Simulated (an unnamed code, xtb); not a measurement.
# Relative energy of two structures of C2H7BGa+

We compare I, a singlet given by its coordinates, with II, a singlet given by its coordinates. Both are isolated ions in the gas phase, relaxed with PBE0-D3(BJ)/def2-SVP.

I (Å):

```xyz
11

C    -1.8496    0.4727    0.9488
C    -3.3377    0.4280    0.6159
B    -2.1339   -0.7236   -0.0410
Ga    0.1913   -1.2858   -0.0139
H    -2.2009   -1.8573    0.3972
H    -1.8763   -0.5936   -1.2235
H    -1.6468    0.2726    2.0052
H    -1.3620    1.3815    0.5832
H    -3.6962    1.2808    0.0279
H    -3.9833    0.1633    1.4612
H    -3.5874   -0.4607   -0.1271
```

Close contacts (Å): C1–C2 1.53, C1–B3 1.58, C2–B3 1.79, B3–Ga4 2.39, C1–H7 1.09, C1–H8 1.09, C2–H9 1.10, C2–H10 1.10, C2–H11 1.18, B3–H5 1.22, B3–H6 1.22, B3–H11 1.48.

II (Å):

```xyz
11

C    -1.8738   -2.2274   -3.2007
C     0.8349    0.5907    0.0072
B    -1.9514   -1.7556   -1.7466
Ga   -0.4734   -0.5262   -0.8444
H    -2.8130   -2.0858   -0.9703
H    -2.8749   -2.3335   -3.6510
H    -1.5238   -3.2813   -3.0834
H    -1.1845   -1.7298   -3.8937
H     1.4942    1.0444   -0.7502
H     1.4446   -0.0100    0.7020
H     0.3314    1.3912    0.5735
```

Close contacts (Å): C1–B3 1.53, C2–Ga4 1.92, B3–Ga4 2.12, C1–H6 1.10, C1–H7 1.12, C1–H8 1.10, C2–H9 1.10, C2–H10 1.10, C2–H11 1.10, B3–H5 1.21.

Q: Which of the two would you expect CCSD(T)/def2-SVP + ΔMP2/def2-TZVPP electronic energies to favour?

A: Structure I; the calculation gives E(II) − E(I) = +4.8 kcal/mol.

The same difference at several levels:

| level | geometry | E(II) − E(I) (kcal/mol) | departure from the last row (kcal/mol) | job, with rough time for the two |
| --- | --- | --- | --- | --- |
| PBE0-D3(BJ)/def2-SVP | PBE0-D3(BJ)/def2-SVP | +7.9 | +3.1 | optimisation, 32 s |
| HF/def2-SVP | PBE0-D3(BJ)/def2-SVP | −7.1 | −11.9 | part of the CCSD(T) run |
| MP2/def2-SVP | PBE0-D3(BJ)/def2-SVP | +4.1 | −0.7 | part of the CCSD(T) run |
| CCSD(T)/def2-SVP | PBE0-D3(BJ)/def2-SVP | +5.7 | +0.9 | single point |
| CCSD(T)/def2-SVP + ΔMP2/def2-TZVPP | PBE0-D3(BJ)/def2-SVP | +4.8 |  | single point, 29 s |

HF/def2-SVP puts the two in the other order. The largest departure from CCSD(T)/def2-SVP + ΔMP2/def2-TZVPP is that of HF/def2-SVP, 11.9 kcal/mol. A small imaginary or near-zero mode remains, so no thermal terms are given. Levels run at GFN2-xTB geometries aren't shown. The last row adds to CCSD(T) the change of the MP2 difference between the two basis sets, here −0.9 kcal/mol.

The correlated steps freeze 12 core orbitals; the filled d shell of Ga is correlated, in a basis made for valence electrons. Codes used: unnamed code; the last row on 2 threads of Arm Neoverse V2 on a shared host.
